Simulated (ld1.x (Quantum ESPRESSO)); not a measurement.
**Po, ultrasoft: configuration errors across variants**

```
Element                 : Po (Z = 84)
Generator               : ld1.x (Quantum ESPRESSO) 7.5
Type                    : ultrasoft
Functional              : PBE
Relativity              : scalar-relativistic
Frozen core             : [Kr] 4d10 4f14
Valence charge          : 24
Reference configuration : 5s2 5p6 5d10 6s1 6p5
Partial waves           : 5s (bound): rcut 1.15, rcutus 1.40 bohr; 6s (bound): rcut 1.15, rcutus 1.40 bohr; 5p (bound): rcut 1.30, rcutus 1.55 bohr; 6p (bound): rcut 1.30, rcutus 1.55 bohr; 5d (bound): rcut 1.60, rcutus 2.15 bohr; 5d channel at 0.3 Ry: rcut 1.60, rcutus 2.15 bohr
Local potential         : all-electron potential smoothed inside 1.80 bohr (lloc = -2)
Core correction         : none
Augmentation charge     : PSQ, radius 0.85 bohr
```

All-electron excitation energies from the reference (eV): (1) 5s2 5p6 5d10 6s2 6p4 -11.456; (2) 5s2 5p6 5d10 6s2 6p3 -2.247; (3) 5s2 5p6 5d10 6s2 6p2 14.748; (4) 5s2 5p6 5d10 6s0 6p6 11.775; (5) 5s2 5p6 5d10 6s2 6p4.3 -12.841; (6) 5s2 5p6 5d10 6s2 6p0 74.855.

3 further variants failed, have other tests or too few solved ones, and are left out.

Errors AE − PS in meV (a dash: test not solved or not reliable):

| change | (1) | (2) | (3) | (4) | (5) | (6) | bound ghosts |
| --- | --- | --- | --- | --- | --- | --- | --- |
| base | +6.7 | +5.4 | +3.5 | +4.0 | +6.9 | +13 | none |
| waves 5p (bound): rcut 1.18, rcutus 1.26 bohr; 6p (bound): rcut 1.18, rcutus 1.26 bohr | +1.2 | -2.5 | -9.9 | -2.1 | +1.8 | -37 | none |
| waves 5p (bound): rcut 1.30, rcutus 1.66 bohr; 6p (bound): rcut 1.30, rcutus 1.66 bohr | +14 | +18 | +29 | +16 | +13 | +94 | none |
| waves 5p (bound): rcut 1.30, rcutus 1.84 bohr; 6p (bound): rcut 1.30, rcutus 1.84 bohr | +19 | +28 | +46 | +21 | +18 | +145 | none |

Q: Give the same row for: waves 5p (bound): rcut 1.02, rcutus 1.08 bohr; 6p (bound): rcut 1.02, rcutus 1.08 bohr.

A: +0.9, -2.9, -10, -2.5, +1.6, -37; bound ghosts: none.

Time and hardware: 5 timed runs behind this took 1.9 to 2.4 s of wall time each (median 2 s), on one thread (processor not recorded).
